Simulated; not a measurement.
All-electron atom: Ge in [Ar] 3d10 4s2 4p2 (the NIST ground configuration). Method: scalar-relativistic Kohn-Sham, SCAN, spin-unpolarised, spherical densities, finite nucleus; meta-GGA in the generalised Kohn-Sham scheme; Fermi nuclear charge, rms radius 4.0742 fm; computed with a radial shooting solver on a logarithmic mesh with Libxc functionals.

Normalised radial functions P(r) = r R(r), r in bohr:

r,3s,4s
0.001792,0.0809,0.0226
0.00207,0.0922,0.0258
0.002371,0.1041,0.0291
0.002738,0.1183,0.0331
0.003137,0.1333,0.0373
0.003594,0.1498,0.0419
0.004151,0.1691,0.0473
0.004756,0.1891,0.0529
0.005449,0.2108,0.0590
0.006293,0.2356,0.0659
0.007209,0.2605,0.0729
0.008326,0.2882,0.0806
0.009539,0.3151,0.0881
0.01093,0.3422,0.0957
0.01262,0.3701,0.1035
0.01446,0.3944,0.1103
0.01657,0.4154,0.1161
0.01913,0.4320,0.1207
0.02192,0.4399,0.1229
0.02531,0.4374,0.1221
0.029,0.4216,0.1176
0.03323,0.3899,0.1086
0.03837,0.3359,0.0933
0.04396,0.2631,0.0728
0.05077,0.1615,0.0442
0.05817,0.0423,0.0106
0.06664,-0.0960,-0.0282
0.07697,-0.2569,-0.0733
0.08818,-0.4125,-0.1167
0.101,-0.5583,-0.1570
0.1167,-0.6830,-0.1908
0.1337,-0.7519,-0.2083
0.1544,-0.7523,-0.2056
0.1769,-0.6683,-0.1784
0.2026,-0.4950,-0.1254
0.234,-0.2181,-0.0429
0.2681,0.1124,0.0532
0.3072,0.4753,0.1551
0.3547,0.8485,0.2529
0.4064,1.1426,0.3185
0.4694,1.3500,0.3430
0.5377,1.4201,0.3131
0.6161,1.3684,0.2292
0.7115,1.2047,0.0891
0.8151,0.9847,-0.0763
0.9414,0.7275,-0.2693
1.079,0.5023,-0.4451
1.236,0.3182,-0.5898
1.427,0.1763,-0.6997
1.635,0.0908,-0.7510
1.873,0.0424,-0.7473
2.163,0.0158,-0.6935
2.478,0.0056,-0.6066
2.862,0.0016,-0.4909
3.279,0.0004,-0.3738
3.757,0.0001,-0.2627
4.339,0.0000,-0.1692
4.971,0.0000,-0.1013
5.695,0.0000,-0.0544
6.577,0.0000,-0.0248
7.535,0.0000,-0.0103
8.703,0.0000,-0.0035
9.97,0.0000,-0.0011

3s: eigenvalue -173.83 eV, 2 radial nodes at r = 0.0608, 0.257 bohr, <r> = 0.623 bohr, 90 % of the charge inside 0.930 bohr. 4s: eigenvalue -12.159 eV, 3 radial nodes at r = 0.0605, 0.249, 0.767 bohr, <r> = 2.13 bohr, 90 % of the charge inside 3.23 bohr.

The run behind this needed 0.13 s (wall time) on one thread (processor not recorded).
